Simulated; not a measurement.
Np LXI, configuration [Ar] 3d10 4s2 4p3 (the NIST ground configuration).

Method: scalar-relativistic Kohn-Sham, PBEsol, spin-polarised, spherical densities, finite nucleus; open shells are filled with parallel spins first (spin-orbit coupling, left out, can overturn this in heavy ions); Fermi nuclear charge, rms radius 5.7436 fm; computed with a radial shooting solver on a logarithmic mesh with Libxc functionals.

Energy parts (Ry):
part                        energy
total                  -51490.6520
kinetic                 61736.6236
electron-nucleus      -121101.2054
Hartree                  8537.4192
exchange-correlation     -663.4895

Orbitals (lengths in bohr, moments of r in powers of bohr; r(max) is where P^2 peaks):
orbital  occ.  eigenvalue (Ry)    r(max)      <r>
1s up       1        -9010.063  0.007975  0.01344
1s down     1        -9009.716  0.007975  0.01344
2s up       1        -1903.796   0.04749  0.05633
2s down     1        -1903.597   0.04750  0.05633
2p up       3        -1622.372   0.04066  0.05258
2p down     3        -1622.085   0.04067  0.05259
3s up       1        -665.4806    0.1335   0.1433
3s down     1        -665.1836    0.1335   0.1433
3p up       3        -586.6421    0.1360   0.1468
3p down     3        -586.3047    0.1360   0.1467
3d up       5        -522.0142    0.1107   0.1328
3d down     5        -521.7040    0.1107   0.1328
4s up       1        -324.6051    0.2812   0.2837
4s down     1        -323.0892    0.2809   0.2836
4p up       3        -295.0382    0.2946   0.2961
4p down     0        -293.5088    0.2943   0.2961
4d up       0        -269.2867    0.2876   0.2918
4d down     0        -267.8422    0.2871   0.2917
5s up       0        -191.4369    0.4932   0.4748
5s down     0        -190.7396    0.4938   0.4757

The highest occupied level is 4p up at -4014.2 eV. The electron density at the nucleus is 7.466e+06 e/bohr^3 (large components only). The density falls to 0.001 e/bohr^3 at r = 0.76 bohr. Summed over all electrons, <r^2> = 0.9091 bohr^2, which gives a Langevin (diamagnetic) susceptibility term of -0.72 x 10^-6 cm^3/mol. For comparison, the ionisation energy in NIST's Atomic Spectra Database is 3947 eV (theoretical). In exact Kohn-Sham theory the highest level is minus the ionisation energy; the functional's error, spin-orbit coupling or QED terms that a run lacks, the filling of open shells and the uncertainty of a tabulated value can all part the two.

The run behind this needed 0.17 s of wall time on one thread (processor not recorded).
